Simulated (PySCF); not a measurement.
**C₆ coefficients of unlike pairs at LC-wPBE**

Calculated with PySCF 2.14 from the dipole response of each species, C₆(A,B) = (3/π) ∫ α_A(iu) α_B(iu) du, in atomic units, from isotropic polarisabilities. For ions this is the dispersion term alone; charge-induced terms of lower order in 1/R come first.

```
species                configuration                                        basis      relativity  α (bohr³)  C₆ (like pair)
    At⁺  [Xe] 4f14 5d10 6s2 6p4 (3P)  aug-cc-pwCVTZ-PP with ECP60MDF (8s7p6d4f1g)  core potential      23.53           235.0
     B⁺                [He] 2s2 (1S)                 aug-cc-pCVQZ-DK (9s8p6d4f2g)   spin-free X2C      10.77           29.30
    N²⁺            [He] 2s2 2p1 (2P)                         aug-cc-pVDZ (4s3p2d)            none      2.614           3.694
```

(1) Estimate C₆ for N²⁺ with At⁺.

No spin-orbit coupling is included, so At⁺, close to jj coupling, stand for model states.

The other pairs:

```csv
pair,C₆
"B⁺, At⁺",79.93
"N²⁺, B⁺",9.685
```

## Answers

(1) The integral gives 29.29. The combination rule 2 C_A C_B / (C_A α_B/α_A + C_B α_A/α_B) gives 29.25 and the geometric mean 29.46.
